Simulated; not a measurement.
The numbers below are computed, except where a source is named.
Si3+, configuration [Ne] 3s1 (the NIST ground configuration). Level of theory: Dirac Kohn-Sham, SOGGA, spin-unpolarised, spherical densities, finite nucleus; Fermi nuclear charge, rms radius 3.1224 fm (a radial shooting solver on a logarithmic mesh with Libxc functionals).

Unscreened Slater integrals over Kohn-Sham orbitals (hartree). Large and small components are both included.

| integral | value |
|---|---|
| F0(3s1/2,3s1/2) | 0.48612 |
| F0(3s1/2,2p3/2) | 0.64170 |
| G1(3s1/2,2p3/2) | 0.051007 |
| F0(3s1/2,2p1/2) | 0.64197 |
| G1(3s1/2,2p1/2) | 0.050961 |
| F0(3s1/2,2s1/2) | 0.63728 |
| G0(3s1/2,2s1/2) | 0.040500 |
| F0(2p3/2,2p3/2) | 1.7193 |
| F2(2p3/2,2p3/2) | 0.78906 |
| F0(2p3/2,2p1/2) | 1.7228 |
| G2(2p3/2,2p1/2) | 0.78953 |
| F0(2p3/2,2s1/2) | 1.6475 |
| G1(2p3/2,2s1/2) | 0.98310 |
| F0(2p1/2,2p1/2) | 1.7264 |
| F0(2p1/2,2s1/2) | 1.6505 |
| G1(2p1/2,2s1/2) | 0.98318 |
| F0(2s1/2,2s1/2) | 1.6012 |

Time and hardware: the calculation behind this needed 0.06 s (wall time) on one thread of Intel Xeon Platinum 8488C. The host was shared, so the time is rough.
